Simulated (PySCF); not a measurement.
**Finite-field polarisability of O⁻ (oxygen, charge -1)**

[He] 2s2 2p5, 2P determinant. Computed with PySCF 2.14 in x2c-TZVPPall with one added diffuse shell each of s, p, d type (6s4p3d1f, 40 functions), with the spin-free X2C one-electron Hamiltonian (Gaussian nucleus). Frozen: 1s2. Energy changes in a uniform field (μhartree):

```csv
axis,F (au),HF,MP2,CCSD,CCSD(T)
x,0.0047,-100.548,-119.780,-117.221,-121.467
x,0.0094,-402.354,-479.452,-469.220,-486.258
y,0.0036,-98.171,-122.137,-120.395,-128.458
y,0.0072,-393.442,-488.873,-482.307,-514.558
```

By symmetry the remaining axis equals y.

(1) Derive α along x at CCSD(T) from the two fields.

(2) And the mean polarisability at each level?

The polarisability of an anion needs two sets of diffuse s and p functions; this basis lacks them, so these values show the method and not the converged property.

Answers

(1) With ΔE = −αF²/2 − γF⁴/24, α = −(16 ΔE(F) − ΔE(2F))/(6F²) = 10.99 bohr³.

(2) The components xx, yy, zz at CCSD(T) are 10.99, 19.81, 19.81, the third axis being equal by symmetry to one of the two computed. Means: HF 13.13, MP2 16.18, CCSD 15.92, CCSD(T) 16.87 bohr³.
